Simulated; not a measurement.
Mulliken charges of C$_{2}$H$_{5}$NOSe (`NCC(=O)[SeH]`) from B3LYP/def2-TZVPP (PBE0-D4/def2-TZVP geometry).

```tsv
atom	x (Å)	y (Å)	z (Å)	charge (e)
N1	-1.383	0.282	-0.916	-0.308
C2	-0.112	-0.214	-0.476	-0.058
C3	0.358	0.303	0.878	0.134
O4	-0.259	1.067	1.555	-0.250
Se5	2.085	-0.357	1.497	-0.030
H6	-1.367	1.292	-0.978	0.135
H7	-2.106	0.048	-0.247	0.135
H8	-0.132	-1.308	-0.418	0.103
H9	0.665	0.033	-1.207	0.103
H10	2.332	-1.197	0.317	0.038
```

By hand: the dipole of these point charges (1 e Å = 4.8032 D).

Σ q r = (0.157, -0.286, -0.327) e Å, of length 0.462 e Å = 2.22 D.

How does the dipole of the full density compare? (An estimate is asked.)

The program gave: (0.079, -0.215, -0.285) e Å, 1.76 D; the point charges give 1.26 times that, at 8° from its direction.

Point charges leave out the atoms' own dipoles, such as those of lone pairs, and Mulliken's split depends on the basis, so the two needn't agree.

B3LYP here is the variant with VWN-RPA as its local correlation; programs differ in this.

Wall-clock times of runs on this molecule (10 atoms): PBE0-D4/def2-TZVPP single point, 3.5 s; PBE0-D4/def2-TZVP relaxation, 41 s. They ran on 4 threads of Arm Neoverse V1. The hosts were shared with other jobs. The program was a development build.
